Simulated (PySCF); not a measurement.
# 2p core levels of ZnMe(N(SiH3)2)

Compound: ZnMe(N(SiH3)2), CH9NSi2Zn (singlet state).
Cartesian coordinates in Å at the PBE0-D3(BJ)/def2-SVP level; atoms count from 1:
```xyz
14
CH9NSi2Zn angstrom
Zn    -0.0119   -0.0110    1.1250
C      0.0031   -0.0352    3.0528
H     -1.0139    0.0856    3.4571
H      0.6261    0.7808    3.4510
H      0.4080   -0.9871    3.4298
N     -0.0202    0.0058   -0.7255
Si     0.0170    1.5422   -1.5291
Si    -0.0256   -1.5162   -1.5571
H      1.2376    1.7280   -2.3794
H      0.0203    2.6192   -0.4829
H     -1.1744    1.7651   -2.4119
H     -1.2168   -1.6836   -2.4525
H     -0.0630   -2.6119   -0.5314
H      1.1943   -1.7255   -2.4027
```

Method used: delta-SCF UKS SCAN, pcX-2 on the ionised atom (unc-x2c-TZVPall on a metal), pcseg-1 elsewhere, spin-free X2C in PySCF 2.14.0. Binding energies are ΔSCF values: E(core-ionised, relaxed orbitals) − E(ground state) at a fixed geometry, referred to the vacuum level. Spin–orbit coupling isn't in the SCF: each 2p doublet comes from a relaxed spin-free hole plus a matrix of the shell (mean-field spin–orbit coupling and the ground-state 2p splitting), with 2p3/2 averaged over its two sublevels. The splitting includes the ligand field, and 2p3/2 is the mean of two sublevels.

When a 2p electron fills a 1s hole, the emitted photon carries the energy difference of the two hole states (Kα1 from 2p3/2, Kα2 from 2p1/2), here at the ground state's geometry.

```tsv
atom	Kα1 (eV)	Kα2 (eV)	2p3/2 binding energy (eV)
Si7/Si8	1739.89	1739.27	106.70
```

What are the 1s and 2p1/2 binding energies?

1s = Kα1 + 2p3/2, and 2p1/2 = 1s − Kα2:

| atom | environment | 1s (eV) | 2p1/2 (eV) |
| --- | --- | --- | --- |
| Si7/Si8 | silicon bonded to N and 3 H | 1846.59 | 107.32 |

And the 1s levels of the other atoms?

C2 (carbon bonded to Zn and 3 H) 290.10 eV; N6 (nitrogen bonded to 2 Si and Zn) 403.18 eV.

Topologically equivalent atoms share the value of their first member; where this conformer doesn't relate them by symmetry, their own values could differ. Not every level is listed. No level of zinc is listed. Geometry: PBE0-D3(BJ)/def2-SVP; no solvent, vibrations or thermal averaging. Metal 2p energies of this one-determinant scheme are less reliable than its 1s energies.

The run took 53 s of wall time on an Arm Neoverse V1 with one thread (shared host), and the process peaked at 0.64 GiB of memory.
